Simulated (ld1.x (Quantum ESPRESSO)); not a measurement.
## francium (Fr): ultrasoft pseudisation with PBE, scalar-relativistic reference atom.

francium (Fr), ultrasoft, made with ld1.x (Quantum ESPRESSO) 7.5 (PBE, scalar-relativistic). Core [Xe] 4f14 5d10, reference 6s2 6p6 6d0 7s0 7p0 (charge +1). Waves: 6s (bound): rcut 2.25, rcutus 2.45 bohr; 7s (bound, empty): rcut 2.25, rcutus 2.45 bohr; 6p (bound): rcut 3.30, rcutus 3.60 bohr; 7p (bound, empty): rcut 3.30, rcutus 3.60 bohr; 6d (bound, empty): rcut 3.35, rcutus 4.50 bohr; 6d channel at 2.1 Ry: rcut 3.35, rcutus 4.50 bohr. Local part: all-electron potential smoothed inside 3.85 bohr (lloc = -2). Core correction: none. Augmentation charge: PSQ, radius 1.65 bohr.

All-electron outer shells of the reference configuration (PBE, scalar-relativistic, ld1.x):

| shell | level (eV) | outermost node (bohr) | outermost maximum (bohr) |
| --- | --- | --- | --- |
| 5d | -62.92 | 0.47 | 0.90 |
| 6s | -33.74 | 0.88 | 1.58 |
| 6p | -17.41 | 1.01 | 1.93 |
| 7s | -5.94 | 2.10 | 4.14 |
| 6d | -4.06 | 1.28 | 3.27 |
| 7p | -3.34 | 2.70 | 5.52 |

(1) Is a potential produced?

## Answers

(1) No. ld1.x (Quantum ESPRESSO) 7.5 stopped with "chargeps: negative rho": the spherical valence density built from the smooth waves and the augmentation charge turned negative at some radius.

Time and hardware: the calculation behind this lasted 0.75 s of wall time on one thread (processor not recorded).
